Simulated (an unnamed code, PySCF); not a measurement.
HF3Sn (SMILES [F][SnH]([F])[F]), singlet, geometry from GFN2-xTB (such geometries of metal compounds can be far from the true shape) (all electrons, no relativity), with bond 3-1 at 1.8 times its length. Base run: PySCF with CASSCF(6,5)/STO-3G.

The PySCF input:
```python
from pyscf import gto, scf, mcscf
import numpy

mol = gto.Mole()
mol.atom = '''
    Sn   -0.131978   -0.044108    0.223633
    F     1.763395    0.135539    0.408496
    F    -0.438571   -2.486740   -2.183511
    F    -0.620115    1.546643   -0.719829
    H    -0.969851   -0.324129    1.643382
'''
mol.basis = 'sto-3g'
mol.charge = 0
mol.spin = 0
mol.verbose = 4
mol.build()

mf = scf.RHF(mol)
mf.kernel()
mc = mcscf.CASSCF(mf, 5, 6)
mc.fix_spin_(ss=0.0)
mc.kernel()
occ = numpy.linalg.eigvalsh(mc.fcisolver.make_rdm1(mc.ci, mc.ncas, mc.nelecas))[::-1]
ss = mc.fcisolver.spin_square(mc.ci, mc.ncas, mc.nelecas)[0]
print('natural occupations', occ.round(4), ' <S^2>', round(ss, 4))
```

Programs used: unnamed code, PySCF; a row that names a program was run with it.

Variants of this job, named by their change:

```json
[
 {"change": "base", "ΔE vs base (kcal/mol)": "0.000", "natural occupations": "1.99 1.96 1.18 0.83 0.05", "<S^2> of the state": "0.00", "outcome": "converged"},
 {"change": "fix_spin_ = off", "ΔE vs base (kcal/mol)": "0.000", "natural occupations": "1.99 1.96 1.18 0.83 0.05", "<S^2> of the state": "0.00", "outcome": "converged"},
 {"change": "orbitals = fixed (CASCI); correction = SC-NEVPT2", "ΔE vs base (kcal/mol)": "___", "natural occupations": "___", "<S^2> of the state": "0.00", "outcome": "converged"},
 {"change": "active space = 2 electrons, 3 orbitals", "ΔE vs base (kcal/mol)": "___", "natural occupations": "___", "<S^2> of the state": "0.00", "outcome": "converged"},
 {"change": "solver = newton", "ΔE vs base (kcal/mol)": "0.000", "natural occupations": "1.99 1.96 1.18 0.83 0.05", "<S^2> of the state": "0.00", "outcome": "converged"},
 {"change": "code = unnamed; correction = SC-NEVPT2, all electrons", "ΔE vs base (kcal/mol)": "___", "natural occupations": "-", "<S^2> of the state": "-", "outcome": "converged"},
 {"change": "active space = 8 electrons, 8 orbitals", "ΔE vs base (kcal/mol)": "-", "natural occupations": "-", "<S^2> of the state": "-", "outcome": "not converged"},
 {"change": "conv_tol = 1e-5", "ΔE vs base (kcal/mol)": "0.001", "natural occupations": "1.99 1.96 1.18 0.83 0.05", "<S^2> of the state": "0.00", "outcome": "converged"},
 {"change": "active space = 4 electrons, 5 orbitals", "ΔE vs base (kcal/mol)": "2.98", "natural occupations": "1.96 1.18 0.82 0.04 0.00", "<S^2> of the state": "0.00", "outcome": "converged"},
 {"change": "state_average = 2 states", "ΔE vs base (kcal/mol)": "3.26", "natural occupations": "-", "<S^2> of the state": "-", "outcome": "converged"},
 {"change": "code = unnamed", "ΔE vs base (kcal/mol)": "0.004", "natural occupations": "-", "<S^2> of the state": "-", "outcome": "converged"}
]
```

**Question.** Some entries are withheld; supply them.

**Answer.** 
- orbitals = fixed (CASCI); correction = SC-NEVPT2, ΔE vs base (kcal/mol): -21.48
- orbitals = fixed (CASCI); correction = SC-NEVPT2, natural occupations: 2.00 2.00 1.18 0.82 0.00
- active space = 2 electrons, 3 orbitals, ΔE vs base (kcal/mol): 16.37
- active space = 2 electrons, 3 orbitals, natural occupations: 1.18 0.82 0.00
- code = unnamed; correction = SC-NEVPT2, all electrons, ΔE vs base (kcal/mol): -25.66

Active orbitals are taken around the Fermi level unless the row says otherwise; CASSCF can end in different local minima, and two programs can end on different orbitals. State-averaged rows give the lowest state.
